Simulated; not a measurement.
C2H5GeN can be A, `[GeH3][N]1C=C1`, or B, `C1=[N][GeH2][CH2]1`.

Program: an electronic-structure code. Geometries: PBE0-D4/def2-TZVP. ΔE: electronic, gas phase. CCSD(T)/CBS adds triple-zeta CCSD(T) − MP2 to the extrapolated MP2 energy (def2 sets, frozen cores). DFT in def2-TZVPP. B3LYP here is the variant with VWN-RPA as its local correlation; programs differ in this. For Ge outer-core shells are correlated without core-valence functions, which leaves a few kJ/mol of doubt a bond. Scalar relativity is left out up to krypton.

A:

Z-matrix (Å, degrees):
```
Ge
N 1 1.882
H 1 1.538 2 107.7
H 1 1.548 2 111.2 3 -120.8
H 1 1.538 2 107.7 3 118.4
C 2 1.504 1 116.4 3 92.8
C 2 1.504 1 116.4 3 149.0
H 6 1.074 2 138.2 1 -81.2
H 7 1.074 2 138.2 1 81.2
```

B:

```xyz
9

C    -0.3239    0.9081    0.7466
N     0.9539    0.9424    0.7648
Ge    1.0068   -0.5342   -0.4455
C    -0.9168   -0.1699   -0.1321
H    -0.9281    1.6150    1.3304
H     1.6149   -1.8241    0.1300
H     1.5997   -0.2189   -1.8289
H    -1.4979   -0.9224    0.4047
H    -1.5086    0.2039   -0.9700
```

Problem. Which isomer does CCSD(T)/CBS put lower? Give the gap. (Estimate.)

Solution. The program gave: B, by 64.4 kcal/mol.

Problem. Give E(B) − E(A) in kcal/mol with B3LYP-D4, ωB97M-V, PBE-D4, MP2/def2-TZVPP, PBE0-D4, B3LYP, HF/def2-TZVPP. (Estimate.)

Solution. The program gave: B3LYP-D4 -63.1, ωB97M-V -64.7, PBE-D4 -62.5, MP2/def2-TZVPP -65.5, PBE0-D4 -65.3, B3LYP -63.0, HF/def2-TZVPP -67.7. None reverses the order clearly.

Problem. Does the order hold for the free energy at 298.15 K (harmonic terms from PBE0-D4)? (Estimate.)

Solution. Computed: Yes: G(B) − G(A) = -59.2 kcal/mol.

Largest T1 diagnostic: 0.013.

From PBE to PBE0 (25 % exact exchange), in def2-TZVPP and without D4, E(B) − E(A) moves by −2.7 kcal/mol. In def2-TZVPP, CCSD(T) changes the Hartree–Fock value by +2.4 kcal/mol (the triples alone add +0.6 kcal/mol) and MP2 changes it by +2.2 kcal/mol.

Wall times of runs on species here (9 atoms): PBE-D4/def2-TZVPP single point (2 runs), 2.8 to 3.9 s each; PBE0-D4/def2-TZVPP single point (2 runs), 3.1 to 4 s each; B97M-V/def2-TZVPP single point (2 runs), 9.5 to 15 s each; wB97M-V/def2-TZVPP single point (2 runs), 14 to 17 s each; CCSD(T)/def2-TZVPP single point (2 runs), 1.9 to 2.6 min each; PBE0-D4/def2-TZVP vibrational analysis (2 runs), 2.4 to 3.1 min each. They ran on 2 threads of Arm Neoverse V1 or Arm Neoverse V2. The hosts were shared, and the program was a development build.
